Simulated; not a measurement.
Harmonic frequencies (cm⁻¹) at PBE0-D4/def2-TZVP from the program: 191, 407, 599, 689, 706, 786, 966, 1020, 1116, 1223, 1321, 1526, 1601, 3129, 3584.

Problem. Which molecule is it?
A. `FB1N=CN1`
B. `[OH][GaH][CH]=S`
C. `[OH][InH][B](Cl)Cl`
D. `N=C1NB1F`

Solution. A.

Wall times of runs on species here: PBE0-D4/def2-TZVP vibrational analysis (4 runs), 75 to 92 s each. They ran on 2 to 4 threads of various Arm Neoverse and Intel Xeon processors. Shared hosts; development build.
